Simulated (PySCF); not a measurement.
Species: C4H8Se.
Bonds: C1–C2, C2–C3, C2–C4, C4–Se5 (double). Hydrogens: H6, H7, H8 on C1; H9 on C2; H10, H11, H12 on C3; H13 on C4.

Method: PBE0-D3(BJ)/def2-SVP geometry optimisation, gas phase (PySCF 2.14.0); density fitting, grid level 1; the optimiser is geomeTRIC in internal coordinates, started from a GFN2-xTB structure with every atom displaced at random (about 0.01 Å).

Step 0: E = -69603.7146 eV
```
atom  x, y, z in Å  |  force x, y, z in eV/Å
C1     -0.4853    1.2857    0.1450   -0.140   1.060  -0.711
C2      0.1094    0.0127   -0.3963    0.438  -0.538   1.075
C3     -0.7917   -1.1861   -0.0591    1.407   0.267   0.605
C4      1.4909   -0.1687    0.2110   -1.680  -0.008  -0.678
Se5     2.9714   -0.2603   -0.6683    0.881  -0.037  -0.329
H6     -0.6158    1.2677    1.2201   -0.005  -0.073   0.668
H7     -1.4791    1.4571   -0.2993   -0.026  -0.011   0.019
H8      0.1352    2.1705   -0.1151   -0.156  -0.284   0.132
H9      0.2136    0.0958   -1.4617    0.146   0.031  -0.989
H10    -0.3350   -2.1047   -0.4234    0.002  -0.391  -0.201
H11    -1.7646   -1.0604   -0.4860   -0.988   0.092  -0.421
H12    -0.8796   -1.2757    1.0343   -0.166  -0.050   0.044
H13     1.4364   -0.2504    1.2885    0.287  -0.057   0.786
```

**Question.** Estimate the geometry and energy of step 1. (The exact step hangs on the optimiser's Hessian estimate; all steps are aligned on step 0, rigid shifts and turns removed.)

**Answer.** E = -69603.8175 eV, largest force 0.274 eV/Å
```
atom  x, y, z in Å  |  force x, y, z in eV/Å
C1     -0.5034    1.3204    0.1347    0.011  -0.091   0.167
C2      0.1115    0.0168   -0.3830   -0.009   0.063  -0.266
C3     -0.7659   -1.1903   -0.0499   -0.237   0.009  -0.087
C4      1.4666   -0.1781    0.2078    0.206   0.031   0.008
Se5     2.9900   -0.2818   -0.6623   -0.162   0.008   0.095
H6     -0.6229    1.2965    1.2326    0.016   0.006  -0.073
H7     -1.4992    1.4720   -0.3050   -0.049   0.004  -0.037
H8      0.1234    2.1844   -0.1217    0.033   0.057  -0.020
H9      0.2237    0.0927   -1.4826   -0.003  -0.046   0.182
H10    -0.3398   -2.1197   -0.4537    0.007  -0.008  -0.017
H11    -1.7795   -1.0600   -0.4757    0.188  -0.019   0.063
H12    -0.8754   -1.3106    1.0384   -0.011  -0.012   0.061
H13     1.4766   -0.2591    1.3100    0.012  -0.004  -0.074
```

The energy changes by -0.1030 eV. The first-order estimate −F·Δx gives -0.2366 eV and the mean of the old and new forces, exact on a quadratic surface, -0.1043 eV. The step makes an angle of 53° with the force vector and moves no atom by more than 0.046 Å.

What follows is the cost of the whole optimisation. The run took 23 s on one thread, Arm Neoverse V2 (aarch64), on a shared host, and the process peaked at 0.54 GiB of memory.
